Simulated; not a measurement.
Pu4+, configuration [Rn] 5f4. Method: scalar-relativistic Kohn-Sham, r2SCAN, spin-unpolarised, spherical densities, finite nucleus; meta-GGA in the generalised Kohn-Sham scheme; Fermi nuclear charge, rms radius 5.8948 fm; computed with a radial shooting solver on a logarithmic mesh with Libxc functionals.

X-ray form factor f0, the Fourier transform of the density (f0(0) = 90):

sin(theta)/lambda (1/angstrom),f0 (electrons)
0.05,89.149
0.1,86.746
0.15,83.185
0.2,78.966
0.25,74.551
0.3,70.274
0.4,62.725
0.5,56.546
0.6,51.346
0.8,42.876
1,36.375
1.25,30.140
1.5,25.179
2,18.205

The calculation behind this took 0.17 s on one thread (processor not recorded).
